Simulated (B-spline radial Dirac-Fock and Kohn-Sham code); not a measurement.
# X-ray scattering factor of Fm³⁺

System: Fm³⁺, [Rn] 5f9 7s2 (not the ground configuration).

The computed values come from an atomic code on a B-spline grid: Dirac-Fock orbitals of the configuration average with a finite nucleus. f₀ is the Fourier transform of the spherical electron density, S the Waller-Hartree incoherent function, and s = sin θ/λ. The electron scattering factor follows from the Mott-Bethe formula f_e = 0.023934 Å⁻¹·(Z − f₀)/s².

```
s (Å⁻¹)      f₀       S  f_e (Å)
      0  97.000   0.000        –
   0.05  95.930   1.273   38.969
    0.1  93.042   4.186   16.652
   0.15  89.053   7.407   11.645
    0.2  84.608  10.468    9.210
   0.25  80.084  13.326    7.627
    0.3  75.657  16.000    6.474
   0.35  71.426  18.552    5.583
    0.4  67.460  21.018    4.868
   0.45  63.803  23.372    4.278
    0.5  60.468  25.583    3.785
    0.6  54.697  29.624    3.012
    0.7  49.908  33.336    2.447
    0.8  45.853  36.809    2.025
    0.9  42.355  40.036    1.703
      1  39.293  43.034    1.453
    1.1  36.578  45.827    1.254
    1.2  34.138  48.413    1.095
    1.4  29.865  52.901    0.856
    1.6  26.193  56.528    0.690
    1.8  23.033  59.550    0.569
      2  20.385  62.215    0.476
    2.5  15.886  68.036    0.322
      3  13.451  72.945    0.230
    3.5  11.775  76.869    0.172
      4  10.247  79.868    0.134
      5   7.574  84.032    0.088
      6   5.883  86.885    0.063
```

f₀ starts at the number of electrons, 97, and has fallen to half at s ≈ 0.73 Å⁻¹. The sum of ⟨r²⟩ over the electrons is 59.76 bohr². For an ion f_e diverges as s goes to zero, because of the net charge.
